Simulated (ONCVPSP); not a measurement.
# Scattering properties, ONCV potential for H (Z = 1)

H, optimised norm-conserving Vanderbilt (ONCV), made with ONCVPSP 4.0.1 (LDA (Perdew-Wang 92), scalar-relativistic). Core none, reference 1s1. Waves: 1s: rc 1.15 bohr, ncon 4, nbas 8, qcut 6.8 1/bohr, 1 projector; p scattering state at 0.19 Ha: rc 1.00 bohr, ncon 4, nbas 9, qcut 6.6 1/bohr, 1 projector. Local part: polynomial inside 0.65 bohr (lpopt 3, dvloc0 -1 Ha). Core correction: none.

The phase is arctan(r·R′/R) of the radial function R(r), unwrapped; energies in Ha, scanned from -2 to 5 Ha. A pole is an energy at which the radial function vanishes at the test radius. The pseudo phase is shifted by a multiple of π to meet the all-electron one at the reference energy, and phase errors are pseudo minus all-electron; the curves can meet again beyond the range given. Levels narrower than the energy grid can be missing from the lists of poles.

Task: For each channel, where are the poles, and over which energies does the pseudopotential scatter like the atom?

Result:

| channel | radius (bohr) | reference energy (Ha) | poles, all-electron | poles, pseudo | unbroken range about the reference energy with phases within 0.05 rad | phase error 1 Ha above the reference energy (rad) |
| --- | --- | --- | --- | --- | --- | --- |
| s | 1.16 | -0.23 | 1.73 | 1.75 | below 4.0 | +0.001 |
| p | 1.01 | 0.19 | none | none | the whole range | +0.000 |

Phases in the s channel:

| E (Ha) | all-electron | pseudo |
| --- | --- | --- |
| -1.98 | 0.681 | 0.682 |
| -1.62 | 0.489 | 0.490 |
| -1.26 | 0.210 | 0.211 |
| -0.90 | -0.159 | -0.158 |
| -0.54 | -0.550 | -0.550 |
| -0.18 | -0.872 | -0.872 |
| 0.18 | -1.101 | -1.101 |
| 0.54 | -1.263 | -1.262 |
| 0.90 | -1.381 | -1.380 |
| 1.26 | -1.474 | -1.471 |
| 1.62 | -1.550 | -1.547 |
| 1.98 | -1.618 | -1.613 |
| 2.34 | -1.683 | -1.676 |
| 2.70 | -1.750 | -1.739 |
| 3.06 | -1.823 | -1.807 |
| 3.42 | -1.910 | -1.885 |
| 3.78 | -2.020 | -1.981 |
| 4.14 | -2.172 | -2.108 |
| 4.50 | -2.395 | -2.287 |
| 4.86 | -2.727 | -2.550 |

Run time: the ONCVPSP run behind this took 0.97 s of wall time on one thread (processor not recorded).
